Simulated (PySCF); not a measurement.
## Spectroscopy problems

[PySCF 2.14.0 with density-fitted response routines: GIAO PBE0/pcSseg-1 shieldings; GFN2-xTB structure; non-relativistic; a single conformation; rapidly exchanging positions averaged; gas phase]

Scale: ¹H (σ = 31.72 ppm), ¹³C (σ = 186.93 ppm) vs TMS (reference shieldings calculated alike). Splittings of carbon signals by F and P are missing where no couplings were computed. Where no couplings were computed, multiplicities follow the n + 1 count of equivalent neighbours, and m marks all less simple cases (inequivalent or close neighbours, rings, F or P nearby). Shifts are as computed. Against solution values, carbons near 30 ppm lie about +3 ppm off and those near 130 ppm about +5 ppm; carbons on Cl a further +6 ppm. Of 1211 compounds with measured shifts, 218 miss one by over three times the rms of a fit or turn the order of signals round; such compounds aren't used in these exercises. Carbons bonded to Cl come out too deshielded.

(1) C$_{5}$H$_{7}$ClO$_{3}$. ¹H NMR (600 MHz, computed): δ 6.03 (br s, 1H), 5.74 (br s, 1H), 4.57 (s, 2H), 3.95 (s, 3H). ¹³C{¹H} NMR (computed): δ 162.4, 147.1, 118.9, 72.0, 56.8. Give a structure.

(2) C$_{6}$H$_{6}$F$_{4}$O$_{2}$. ¹H NMR (300 MHz, computed): δ 7.57 (m, 1H), 6.90 (m, 1H), 6.29 (m, 1H), 3.99 (s, 3H). ¹³C{¹H} NMR (computed): δ 173.4 (C), 151.8 (CH), 133.2 (CH), 131.5 (C), 90.4 (CH), 54.3 (CH3). Identify the compound.

(3) C$_{6}$H$_{6}$F$_{3}$N. ¹H NMR (300 MHz, computed): δ 5.49 (s, 1H), 3.34 (m, 2H), 2.21 (s, 3H). ¹³C{¹H} NMR (computed): δ 164.6 (C), 134.1 (C), 121.0 (C), 108.4 (CH), 45.5 (CH2), 26.4 (CH3). What is it?

(4) C$_{3}$H$_{8}$O$_{2}$Si. ¹H NMR (500 MHz, computed): δ 4.98 (s, 2H), 4.39 (m, 4H), 1.78 (m, 2H). ¹³C{¹H} NMR (computed): δ 67.1 (CH2), 36.7 (CH2). Identify the compound.

Results:

(1) `ClC(=C)COC(=O)OC`. Rings plus π bonds: 2 (no ring in the answer). 5 carbon signals for 5 carbons: no two carbons are equivalent. Carbon types of the structure: 2 × C, 2 × CH2, 1 × CH3, which accounts for all hydrogens. δC 162.4: carbonate carbon; lone-pair donation from the attached heteroatom keeps it upfield of a ketone carbonyl. δC 147.1: fully substituted alkene carbon; as expected for a trigonal carbon in a double bond. δC 118.9: terminal =CH2 carbon; the olefinic region. δC 72.0: allylic sp3 CH2 bonded to O; pulled downfield by the heteroatom.

The data come from this structure; uniqueness wasn't tested.

(2) SMILES C([C@H](/C=C\C(OC)=O)F)(F)(F)F. The formula gives 2 degrees of unsaturation (no ring in the answer). 6 carbon signals for 6 carbons: no two carbons are equivalent. Carbon types of the structure: 2 × C, 3 × CH, 1 × CH3, which accounts for all hydrogens. δC 173.4: ester carbonyl carbon; lone-pair donation from the attached heteroatom keeps it upfield of a ketone carbonyl. δC 151.8: β carbon of a C=C–C=O unit; conjugation with the carbonyl draws π density from the β position. δC 133.2: α carbon of a C=C–C=O unit; as expected for a trigonal carbon in a double bond. δC 131.5: CF3 carbon; 3 electronegative neighbours deshield it.

The shifts were computed for this structure.

(3) `InChI=1S/C6H6F3N/c1-5(2-3-10)4-6(7,8)9/h2H,4H2,1H3/b5-2-`. The formula gives 3 degrees of unsaturation (no ring in the answer). 6 carbon signals for 6 carbons: no two carbons are equivalent. Carbon types of the structure: 3 × C, 1 × CH, 1 × CH2, 1 × CH3, which accounts for all hydrogens. δC 164.6: fully substituted alkene carbon; an sp2 carbon of a C=C bond. δC 134.1: CF3 carbon; 3 electronegative neighbours deshield it. δC 121.0: nitrile carbon; this is the usual window of a C≡N carbon, which has no attached hydrogen. δC 108.4: alkene CH; the olefinic region.

This is the structure that produced the data.

(4) SMILES C1CO[SiH2]OC1. The formula gives 1 degree of unsaturation (1 ring in the answer). 2 carbon signals for 3 carbons: some carbons are equivalent by symmetry or fast rotation. Carbon types of the structure: 3 × CH2, leaving 2 H on heteroatoms. δC 67.1: sp3 CH2 bonded to O; pulled downfield by the heteroatom. δC 36.7: sp3 CH2 in a ring; a saturated carbon with 2 carbon neighbours and no heteroatom attached. δH 4.98: hydrogen on a silicon bonded to 2 O, in a 6-membered ring. δH 4.39: hydrogen on an sp3 CH2 bonded to O; its carbon carries O, hence the downfield position.

The data come from this structure; uniqueness wasn't tested.

Time and hardware: 4 timed runs behind this (PBE0/pcSseg-1 NMR shielding; inputs of 14 to 18 atoms) needed 14 s to 1.9 min of wall time each, on one thread of Arm Neoverse N1 or Intel Xeon Platinum 8488C (where recorded). Some hosts were shared with other jobs, which can slow a run.
